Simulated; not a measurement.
The numbers below are computed, except where a source is named.
B3+, configuration 1s1 2s1 (not the ground configuration). Level of theory: scalar-relativistic Kohn-Sham, r2SCAN, spin-unpolarised, spherical densities, finite nucleus; meta-GGA in the generalised Kohn-Sham scheme; Fermi nuclear charge, rms radius 2.406 fm (a radial shooting solver on a logarithmic mesh with Libxc functionals).

Unscreened Slater integrals over Kohn-Sham orbitals (hartree). Empty in this configuration: 2p.

F0(2s,2s): 0.65392
F0(2s,1s): 0.90926
G0(2s,1s): 0.081105
F0(2s,2p): 0.68387
G1(2s,2p): 0.40593
F0(1s,1s): 3.0681
F0(1s,2p): 0.99331
G1(1s,2p): 0.15400
F0(2p,2p): 0.72920
F2(2p,2p): 0.34897

Run time: the calculation behind this took 0.05 s on one thread (processor not recorded).
